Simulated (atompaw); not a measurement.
Ir (Z = 77): PAW (atompaw) pseudisation with LDA (PW92), scalar-relativistic reference atom.

iridium, PAW, made with atompaw 4.2.0.5 (LDA (PW92), scalar-relativistic). Core [Kr] 4d10 4f14 5s2, reference 5p6 5d7.5 6s1.5 6p0. Waves: 6s (bound): rc 2.40 bohr; 6s channel at 4.95 Ry: rc 2.40 bohr; 5p (bound): rc 1.95 bohr; 6p (bound, empty): rc 1.60 bohr; 5d (bound): rc 2.25 bohr; 5d channel at 0.3 Ry: rc 2.25 bohr. Local part: vpsmatchnc scheme with l = 3 at -0.5 Ry, radius 1.60 bohr. Core correction: smooth core density matched at 1.45 bohr. Augmentation charge: gaussian compensation charge, radius 2.25 bohr; PAW radius 2.40 bohr; waves and projectors: custom rrkj vanderbiltortho.

All-electron outer shells of the reference configuration (LDA (PW92), scalar-relativistic, ld1.x):

| shell | level (eV) | outermost node (bohr) | outermost maximum (bohr) |
| --- | --- | --- | --- |
| 5s | -97.00 | 0.50 | 0.89 |
| 4f | -61.19 | – | 0.39 |
| 5p | -53.71 | 0.54 | 1.01 |
| 5d | -6.47 | 0.59 | 1.31 |
| 6s | -6.20 | 1.17 | 2.41 |
| 6p | -1.19 | 1.40 | 3.51 |

Problem. Does the generator finish with these settings?

Solution. No. atompaw 4.2.0.5 stopped with "atompaw: The overlap operator has at least one negative eigenvalue!": the overlap operator built from these waves and projectors is not positive definite.

Cost: the atompaw run behind this lasted 9 s of wall time on one thread (processor not recorded).
